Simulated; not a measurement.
Consider the ligand exchange at the Si–N bond: `CO[Si](N)(O)[SiH3]` + HCl → `CO[Si](O)([SiH3])Cl` + NH₃.

Calculated with an electronic-structure code (gas phase, PBE0-D4/def2-TZVP geometries, no zero-point term in ΔE). CCSD(T)/CBS adds triple-zeta CCSD(T) − MP2 to the extrapolated MP2 energy (def2 sets, frozen cores). This one scheme is used for every species. Each species was taken in one conformer, which may not be the lowest.

`CO[Si](N)(O)[SiH3]`:

Z-matrix (Å, degrees):
```
C
O 1 1.408
H 1 1.096 2 111.7
H 1 1.095 2 111.5 3 -121.5
H 1 1.091 2 108.2 3 119.1
Si 2 1.640 1 124.2 3 58.9
O 6 1.644 2 114.1 1 66.6
N 6 1.708 2 102.3 1 -174.9
Si 6 2.345 2 111.1 1 -49.5
H 7 0.961 6 115.8 2 69.8
H 8 1.007 6 119.5 2 30.7
H 8 1.006 6 121.1 2 178.0
H 9 1.491 6 110.0 2 -52.1
H 9 1.490 6 110.1 2 -170.7
H 9 1.490 6 113.0 2 68.5
```

HCl:

Z-matrix (Å, degrees):
```
Cl
H 1 1.279
```

`CO[Si](O)([SiH3])Cl`:

```xyz
13

C     0.000   -1.931   -0.894
O    -0.001   -0.556   -1.216
Si   -0.492    0.663   -0.252
O    -0.581    2.015   -1.152
Si    0.906    1.084    1.568
Cl   -2.363    0.150    0.477
H     0.321   -2.482   -1.779
H    -1.000   -2.270   -0.607
H     0.695   -2.147   -0.077
H    -1.096    1.990   -1.962
H     0.309    2.130    2.437
H     1.056   -0.172    2.352
H     2.248    1.525    1.104
```

NH₃:

Cartesian coordinates in Å:
```
N -0.034 -0.115 -0.255
H 0.855 0.362 -0.174
H -0.756 0.565 -0.049
H -0.065 -0.812 0.478
```

```tsv
species	CCSD(T)/CBS(def2) energy (Eh)
`CO[Si](N)(O)[SiH3]`	-826.79892
HCl	-460.38127
`CO[Si](O)([SiH3])Cl`	-1230.68929
NH₃	-56.50880
```

Question: Work out ΔE.

Answer: ΔE = (-1230.68929) + (-56.50880) − (-826.79892) − (-460.38127) = -0.01790 Eh = -47.0 kJ/mol.

Largest T1 diagnostic among the species: 0.012.

Wall times of runs on species here (2 to 15 atoms): PBE0-D4/def2-TZVP vibrational analysis (2 runs), 1.5 to 7.5 s each on 2 threads; PBE0-D4/def2-TZVP relaxation (4 runs), 0.65 to 68 s each on 2 threads, plus one NVIDIA H100 GPU for 2 of the runs. The processor was AMD EPYC 7R13 (where recorded). Some hosts and some GPUs were shared, so the times are rough. The program was a development build.
